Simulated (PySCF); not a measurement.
## Radial density of Po³⁺ (polonium, charge +3)

TPSS, [Xe] 4f14 5d10 6s2 6p1, 2P determinant. Calculation: PySCF 2.14, in aug-cc-pwCVTZ-DK3; the spin-free X2C one-electron Hamiltonian (Gaussian nucleus).

| r (bohr) | 4πr²ρ (e/bohr) | 4πr²(ρα − ρβ) |
| --- | --- | --- |
| 0.0147 | 110.1 | 0.0057 |
| 0.0247 | 110.1 | 0.0133 |
| 0.0416 | 156.7 | 0.0115 |
| 0.0699 | 134.1 | -0.0031 |
| 0.118 | 145.8 | 0.0242 |
| 0.198 | 101.9 | -0.0010 |
| 0.333 | 102.9 | 0.0431 |
| 0.560 | 44.29 | 0.0529 |
| 0.942 | 24.28 | 0.0154 |
| 1.58 | 7.024 | 0.3482 |
| 2.66 | 1.129 | 0.4489 |
| 4.48 | 0.03231 | 0.0249 |
| 7.54 | 5.281e-05 | 0.0001 |

Densities and radii are taken from the X2C orbitals without a picture-change correction, which distorts them close to the nucleus.

Spin-orbit coupling, absent here, splits the open shell strongly.

Q: Where is the radial spin density 4πr²(ρα − ρβ) most negative, and why is it negative at all?

A: Around r = 0.0699 bohr, down to -0.0031 e/bohr: exchange with the open shell polarises the paired shells in an unrestricted calculation.
